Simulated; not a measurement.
Values are calculated unless marked as measured or tabulated.
Species: the antimony ion Sb+. Configuration: [Kr] 4d10 5s1.5 5p2 6p0.5 (fractional occupations, a model configuration).

Code: a radial shooting solver on a logarithmic mesh with Libxc functionals. Model: Dirac Kohn-Sham, PBE, spin-unpolarised, spherical densities, finite nucleus; open shells fill j = l - 1/2 first; Fermi nuclear charge, rms radius 4.6802 fm.

Energy parts (eV):
total: -176403.614
kinetic: 186139.137
electron-nucleus: -427793.240
Hartree: 69883.269
exchange-correlation: -4632.781

Orbitals (lengths in bohr, moments of r in powers of bohr; <r^-3> diverges for s and p1/2; r(max) is where P^2 peaks):
\begin{tabular}{lrrrrrr}
orbital & occ. & eigenvalue (eV) & r(max) & <r^-3> & <1/r> & <r> \\ \hline
1s1/2 & 2 & -30294.58 & 0.01835 & - & 54.32 & 0.02842 \\
2s1/2 & 2 & -4618.323 & 0.1038 & - & 12.62 & 0.1222 \\
2p1/2 & 2 & -4321.445 & 0.07983 & - & 12.61 & 0.1033 \\
2p3/2 & 4 & -4069.631 & 0.08445 & 4596 & 11.70 & 0.1087 \\
3s1/2 & 2 & -914.7302 & 0.3001 & - & 4.476 & 0.3302 \\
3p1/2 & 2 & -793.3637 & 0.2865 & - & 4.385 & 0.3208 \\
3p3/2 & 4 & -746.8979 & 0.2969 & 865.3 & 4.164 & 0.3321 \\
3d3/2 & 4 & -532.5890 & 0.2426 & 136.8 & 4.012 & 0.3033 \\
3d5/2 & 6 & -522.9327 & 0.2455 & 127.3 & 3.955 & 0.3069 \\
4s1/2 & 2 & -160.1586 & 0.7231 & - & 1.770 & 0.7908 \\
4p1/2 & 2 & -119.1147 & 0.7461 & - & 1.655 & 0.8323 \\
4p3/2 & 4 & -110.5239 & 0.7706 & 160.0 & 1.584 & 0.8614 \\
4d3/2 & 4 & -45.6141 & 0.8416 & 18.13 & 1.308 & 1.019 \\
4d5/2 & 6 & -44.3652 & 0.8507 & 16.69 & 1.290 & 1.032 \\
5s1/2 & 1.5 & -22.9183 & 1.858 & - & 0.6105 & 2.124 \\
5p1/2 & 2 & -14.5025 & 2.154 & - & 0.5078 & 2.525 \\
5p3/2 & 0 & -13.7005 & 2.235 & 14.89 & 0.4875 & 2.619 \\
6p1/2 & 0.5 & -4.1451 & 6.308 & - & 0.1857 & 6.784 \\
6p3/2 & 0 & -4.0311 & 6.462 & 2.156 & 0.1813 & 6.943 \\
\end{tabular}

The highest occupied level is 6p1/2 at -4.145 eV. The configuration is held as typed, so some empty levels lie below it. Summed over all electrons, <r^2> = 68.85 bohr^2, which gives a Langevin (diamagnetic) susceptibility term of -54.5 x 10^-6 cm^3/mol.

Time and hardware: the calculation behind this took 0.19 s of wall time on one thread (processor not recorded).
